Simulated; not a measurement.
Values are calculated unless marked as measured or tabulated.
Species: Og V. Configuration: [Hg] 5f14 6p5 6d10 7s2 7p3 (not the ground configuration).

Level of theory: scalar-relativistic Kohn-Sham, LDA (Slater exchange, Perdew-Wang correlation), spin-polarised, spherical densities, finite nucleus; open shells are filled with parallel spins first (spin-orbit coupling, left out, can overturn this in heavy ions); Fermi nuclear charge, rms radius 6.14 fm (estimated from 0.836 A^(1/3) + 0.57 fm) (a radial shooting solver on a logarithmic mesh with Libxc functionals).

Energy parts (hartree):
| part | energy |
|---|---|
| total | -54123.6240 |
| kinetic | 75485.8618 |
| electron-nucleus | -147504.0419 |
| Hartree | 18623.4137 |
| exchange-correlation | -728.8576 |

Orbitals (lengths in bohr, moments of r in powers of bohr):
orbital  occ.  eigenvalue (hartree)      <r^4>
1s up       1             -8179.614  4.372e-08
1s down     1             -8179.606  4.372e-08
2s up       1             -1714.019  5.104e-06
2s down     1             -1714.015  5.104e-06
2p up       3             -1234.106  7.052e-06
2p down     3             -1234.101  7.052e-06
3s up       1             -467.1812  0.0001848
3s down     1             -467.1767  0.0001848
3p up       3             -340.1444  0.0003034
3p down     3             -340.1399  0.0003034
3d up       5             -271.5845  0.0002504
3d down     5             -271.5803  0.0002504
4s up       1             -138.8703   0.003425
4s down     1             -138.8646   0.003425
4p up       3             -97.86775   0.006033
4p down     3             -97.86171   0.006033
4d up       5             -71.87416   0.007379
4d down     5             -71.86790   0.007378
4f up       7             -48.84104   0.006475
4f down     7             -48.83510   0.006474
5s up       1             -39.76004    0.04726
5s down     1             -39.74959    0.04725
5p up       3             -25.86686    0.09174
5p down     3             -25.85597    0.09166
5d up       5             -16.18041     0.1514
5d down     5             -16.16688     0.1511
6s up       1              -9.93253     0.6958
6s down     1              -9.89880     0.6946
5f up       7              -7.48089     0.2898
5f down     7              -7.46218     0.2885
6p up       3              -5.85072      1.680
6p down     2              -5.81227      1.674
6d up       5              -2.98927      4.726
6d down     5              -2.94587      4.623
7s up       1              -2.56996      14.04
7s down     1              -2.50816      13.71
7p up       3              -1.62906      41.09
7p down     0              -1.55005      42.25

The highest occupied level is 7p up at -44.329 eV. The density falls to 0.001 e/bohr^3 at r = 3.76 bohr. The electron density at the nucleus is 7.147e+07 e/bohr^3 (large components only). The spin density at the nucleus is -252.1 e/bohr^3 (1s -37.2, 2s 14.3, 3s 9.4, 4s 1.0, 5s -0.3, 6s -72.4, 7s -166.9).

Run time: the calculation behind this needed 0.47 s of wall time on one thread (processor not recorded).
